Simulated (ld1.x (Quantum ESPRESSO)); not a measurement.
# Cutoff test, Ge, ultrasoft

- Element: Ge
- Generator: ld1.x (Quantum ESPRESSO) 7.5
- Type: ultrasoft
- Functional: LDA (PZ)
- Relativity: scalar-relativistic
- Frozen core: [Ar] 3d10
- Valence charge: 4
- Reference configuration: 4s2 4p2
- Partial waves: 4s (bound): rcut 1.60, rcutus 1.70 bohr; 4s channel at -0.25 Ry: rcut 1.60, rcutus 1.70 bohr; 4p (bound): rcut 1.75, rcutus 2.25 bohr; 4p channel at 0.7 Ry: rcut 1.75, rcutus 2.25 bohr
- Local potential: all-electron potential smoothed inside 1.30 bohr (lloc = -1)
- Core correction: none
- Augmentation charge: PSQ, inside the norm-conserving radii

The pseudo-atom Hamiltonian at the reference potential is diagonalised in spherical Bessel functions j_l(qr) that vanish at 20 bohr, with q² up to the cutoff. All-electron valence levels (Ry): 4s -0.8782, 4p -0.2978.

Task: How do the lowest levels (Ry) of each channel move with the cutoff, and are there ghosts?

Result:

```json
{"cutoff (Ry)": "8", "s #1": "-0.8707", "s #2": "-0.0314", "p #1": "-0.2953", "d #1": "0.0543", "d #2": "0.1262", "f #1": "0.1099", "f #2": "0.2346", "Σ f·Δε (mRy)": "20.4"}
{"cutoff (Ry)": "10", "s #1": "-0.8750", "s #2": "-0.0319", "p #1": "-0.2969", "d #1": "0.0539", "d #2": "0.1247", "f #1": "0.1099", "f #2": "0.2346", "Σ f·Δε (mRy)": "8.5"}
{"cutoff (Ry)": "12", "s #1": "-0.8772", "s #2": "-0.0321", "p #1": "-0.2975", "d #1": "0.0536", "d #2": "0.1235", "f #1": "0.1099", "f #2": "0.2346", "Σ f·Δε (mRy)": "2.9"}
{"cutoff (Ry)": "15", "s #1": "-0.8779", "s #2": "-0.0322", "p #1": "-0.2978", "d #1": "0.0533", "d #2": "0.1223", "f #1": "0.1099", "f #2": "0.2346", "Σ f·Δε (mRy)": "0.8"}
{"cutoff (Ry)": "18", "s #1": "-0.8780", "s #2": "-0.0322", "p #1": "-0.2978", "d #1": "0.0529", "d #2": "0.1210", "f #1": "0.1099", "f #2": "0.2346", "Σ f·Δε (mRy)": "0.5"}
{"cutoff (Ry)": "21", "s #1": "-0.8781", "s #2": "-0.0322", "p #1": "-0.2978", "d #1": "0.0527", "d #2": "0.1203", "f #1": "0.1099", "f #2": "0.2346", "Σ f·Δε (mRy)": "0.4"}
{"cutoff (Ry)": "400", "s #1": "-0.8783", "s #2": "-0.0322", "p #1": "-0.2979", "d #1": "0.0523", "d #2": "0.1186", "f #1": "0.1099", "f #2": "0.2346", "Σ f·Δε (mRy)": "0.0"}
```

Result: no extra level below or beside the all-electron valence levels (s, p, d, f tested); 10 mRy is reached at 10 Ry and 1 mRy at 15 Ry.

The calculation behind this needed 1.5 s of wall time on one thread (processor not recorded).
